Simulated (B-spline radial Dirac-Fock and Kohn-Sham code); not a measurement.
# Th⁴⁺: non-radiative channels of the 3p3/2 vacancy

System: Th⁴⁺, configuration [Xe] 4f14 5d10 6s2 6p6, inside a Watson sphere of charge -4 and radius 2.4 Å (a model of the Madelung potential; inside it an electron's potential energy is raised by 24.0 eV).

Input file task.json (cfg lists n, l and occupation; rrms is the nuclear radius in fm):

```json
{"items": [{
  "Z": 90,
  "q": 4,
  "cfg": [[1, 0, 2], [2, 0, 2], [2, 1, 6], [3, 0, 2], [3, 1, 6], [3, 2, 10], [4, 0, 2], [4, 1, 6], [4, 2, 10], [4, 3, 14], [5, 0, 2], [5, 1, 6], [5, 2, 10], [6, 0, 2], [6, 1, 6]],
  "A": 232,
  "rrms": 5.7848,
  "watson": [-4, 2.4],
  "do": ["binding", "quiet", "decay"],
  "holes": ["K", "L1", "L2", "L3", "M1", "M2", "M3", "M4", "M5", "N1", "N2", "N3", "N4", "N5", "N6", "N7"]
}]}
```

Run with: `python xray_run.py task.json out`

The computed values come from a radial atomic solver: independent-particle rates on relativistic LDA orbitals of the hole state (multipoles up to L = 3, Coulomb Auger matrix elements, transition energies from Dirac-Fock). Kinetic energies are configuration averages from the vacuum level; the two-hole energies are estimated from single-hole states.

```csv
transition,kinetic energy (eV),width (meV),share (%)
M3-M4N6,149.1,199,1.9
M3-M4N7,156.9,287,2.8
M3-M5N6,305.7,2630,25.6
M3-M5N7,317.0,3210,31.2
M3-M4O3,325.1,130,1.3
M3-M5O1,371.8,286,2.8
M3-M5O2,435.3,297,2.9
M3-M5O3,483.8,323,3.1
M3-M5O4,581.1,104,1.0
M3-M5O5,588.7,154,1.5
M3-N3N3,2046.2,128,1.2
M3-N3N4,2301.1,193,1.9
M3-N3N5,2341.9,250,2.4
M3-N3N6,2674.5,187,1.8
M3-N3N7,2684.8,214,2.1
M3-N6N7,3311.9,219,2.1
```

Coster-Kronig rates are the weakest part of this model and often come out 1.5 to 2.5 times too large. The listed channels hold 86 % of the non-radiative rate. Summed by principal shells, of 10.3 eV in all: MMN 61.5 %, MNN 17.9 %, MMO 14.0 %, MNO 3.8 %, MMP 2.1 %, MNP 0.5 %.
